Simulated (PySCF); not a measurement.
Changes within a family of molecules, several properties at once.

PySCF, wB97X-D/def2-SVPD, density fitting, gas phase; each molecule at its own PBE0-D3(BJ)/def2-SVP geometry, one conformer. Singlet excitations by full TDDFT with frozen cores, triplets by Tamm–Dancoff TDDFT and ionisation energies by ΔSCF, from the lowest of the holes tried. 

Reference: `C=C[C@@H]1CO[SiH2]C1`, with HOMO energy -9.34 eV, LUMO energy 1.79 eV, lowest singlet excitation 7.15 eV, lowest triplet excitation 4.48 eV, mean polarisability 88.1 au and vertical ionisation energy 9.52 eV.

Changes against it:

| molecule | Δ HOMO energy (eV) | Δ LUMO energy (eV) | Δ lowest singlet excitation (eV) | Δ lowest triplet excitation (eV) | Δ mean polarisability (au) | Δ vertical ionisation energy (eV) |
| --- | --- | --- | --- | --- | --- | --- |
| CC(=O)O[C@@H]1CO[SiH2]C1 | -0.56 | +0.10 | -1.21 | +0.98 | +3.3 | +0.61 |
| c1ccn([C@H]2CO[SiH2]C2)c1 | +1.32 | +0.05 | -0.89 | -0.09 | +24.8 | -1.42 |
| CCO[C@@H]1CO[SiH2]C1 | -0.10 | +0.21 | -0.08 | +2.32 | +4.0 | +0.06 |
| FB(F)[C@H]1CO[SiH2]C1 | -0.64 | -0.21 | -0.02 | +2.36 | -14.0 | +0.74 |

Rows whose labels were lost:

```tsv
row	Δ HOMO energy (eV)	Δ LUMO energy (eV)	Δ lowest singlet excitation (eV)	Δ lowest triplet excitation (eV)	Δ mean polarisability (au)	Δ vertical ionisation energy (eV)
P	-0.14	-0.75	-0.05	+2.36	-4.9	+0.20
Q	+0.43	+0.28	-0.58	+1.90	-4.5	-0.25
R	+0.53	-0.03	-1.50	+0.77	-6.1	-0.31
```

Problem. Which row belongs to which of `S[C@@H]1CO[SiH2]C1`, `NC[C@@H]1CO[SiH2]C1` and `OB(O)[C@H]1CO[SiH2]C1`?

Solution. P = `OB(O)[C@H]1CO[SiH2]C1`, Q = `NC[C@@H]1CO[SiH2]C1` and R = `S[C@@H]1CO[SiH2]C1`. P and Q are told apart most clearly by the LUMO energy (-0.75 against +0.28 eV); P and R are told apart most clearly by the lowest triplet excitation (+2.36 against +0.77 eV); Q and R are told apart most clearly by the lowest triplet excitation (+1.90 against +0.77 eV).

Problem. Which row has the smallest HOMO–LUMO gap and which the largest, and does the HOMO or the LUMO shift more there?

Solution. Smallest, counted from the reference: `c1ccn([C@H]2CO[SiH2]C2)c1`, -1.27 eV (HOMO +1.32, LUMO +0.05), the larger shift being that of the HOMO. Largest: `CC(=O)O[C@@H]1CO[SiH2]C1`, +0.66 eV (HOMO -0.56, LUMO +0.10), the larger shift being that of the HOMO.

Time and hardware: 8 timed runs behind this (TDDFT wB97X-D/def2-SVPD; inputs of 14 to 21 atoms) took 68 s to 17 min of wall time each (median 4 min), on one thread of various Arm Neoverse processors. The hosts were shared, so the times are rough.
